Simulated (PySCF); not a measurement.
Geometry (Å), atoms numbered from 1 in this order:
```xyz
17

Cu    1.0052    0.9912    1.9777
C     1.2337    1.1967    3.7390
O     1.3408    1.3012    4.8616
O     0.7877    0.8197    0.2369
C    -0.0269   -0.0135   -0.5220
C    -1.4880    0.1474   -0.0920
C     0.1324    0.3995   -1.9872
C     0.4111   -1.4697   -0.3398
H    -2.1772   -0.4556   -0.7044
H    -1.6041   -0.1625    0.9607
H    -1.7821    1.2053   -0.1702
H    -0.1593    1.4537   -2.1070
H    -0.4816   -0.2166   -2.6626
H     1.1878    0.3067   -2.2834
H     0.2916   -1.7656    0.7161
H     1.4749   -1.5719   -0.6027
H    -0.1742   -2.1667   -0.9606
```

Geometry: PBE0-D3(BJ)/def2-SVP; GIAO absolute shieldings from PySCF 2.14, gas phase, non-relativistic, averaged over equivalent atoms.

At PBE/pcSseg-1 (pcSseg-2 on Cu) (237 basis functions, 95 s wall time on 1 thread of an Arm Neoverse V1, shared host):
| atoms | σ (ppm) |
| --- | --- |
| Cu1 | 503.3 |
| C2 | 15.7 |
| C5 | 106.2 |
| C6/C7/C8 | 140.9 |
| O3 | -25.0 |
| O4 | 149.5 |
| H9/H10/H11/H12/H13/H14/H15/H16/H17 | 30.00 |

Estimate the result of repeating the calculation with B3LYP/pcSseg-1 (pcSseg-2 on Cu).

Results:


```csv
atoms,σ at B3LYP/pcSseg-1 (pcSseg-2 on Cu),change
Cu1,639.7,+136.4
C2,4.7,-11.0
C5,107.6,+1.4
C6/C7/C8,140.1,-0.8
O3,-39.6,-14.6
O4,176.6,+27.1
H9/H10/H11/H12/H13/H14/H15/H16/H17,30.27,+0.27
```

The largest change is at Cu1 (Cu bonded to C, O). Cost: 237 basis functions, 57 s wall time on 1 thread of an Arm Neoverse V1, shared host. The order of the carbon signals is the same at both levels.
